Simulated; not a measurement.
Md+, configuration [Rn] 5f13 7p1 (not the ground configuration). Calculated with a radial shooting solver on a logarithmic mesh with Libxc functionals: scalar-relativistic Kohn-Sham, SCAN, spin-polarised, spherical densities, finite nucleus; open shells are filled with parallel spins first (spin-orbit coupling, left out, can overturn this in heavy ions); meta-GGA in the generalised Kohn-Sham scheme; Fermi nuclear charge, rms radius 5.89 fm (estimated from 0.836 A^(1/3) + 0.57 fm).

Unscreened Slater integrals over Kohn-Sham orbitals (eV). They are taken over the spin-up orbitals.

\begin{tabular}{lr}
integral & value \\ \hline
F0(7p,7p) & 5.1032 \\
F2(7p,7p) & 2.8437 \\
F0(7p,5f) & 6.5544 \\
F2(7p,5f) & 0.87439 \\
G2(7p,5f) & 0.22393 \\
G4(7p,5f) & 0.19583 \\
F0(7p,6p) & 6.4102 \\
F2(7p,6p) & 1.3246 \\
G0(7p,6p) & 0.22384 \\
G2(7p,6p) & 0.30378 \\
F0(7p,6s) & 6.5121 \\
G1(7p,6s) & 0.40703 \\
F0(5f,5f) & 23.192 \\
F2(5f,5f) & 11.348 \\
F4(5f,5f) & 7.3723 \\
F6(5f,5f) & 5.4025 \\
F0(5f,6p) & 17.710 \\
F2(5f,6p) & 7.5349 \\
G2(5f,6p) & 4.8234 \\
G4(5f,6p) & 3.5415 \\
F0(5f,6s) & 20.966 \\
G3(5f,6s) & 6.3521 \\
F0(6p,6p) & 15.490 \\
F2(6p,6p) & 8.4643 \\
F0(6p,6s) & 17.149 \\
G1(6p,6s) & 10.354 \\
F0(6s,6s) & 19.774 \\
\end{tabular}

Derived for the open shells (J is the average intra-shell exchange parameter used in DFT+U). 5f: F4/F2 = 0.650, F6/F2 = 0.476, J = (286 F2 + 195 F4 + 250 F6)/6435 = 0.9376 eV. 7p: J = F2/5 = 0.5687 eV.

Run time: the calculation behind this needed 0.32 s of wall time on one thread (processor not recorded).
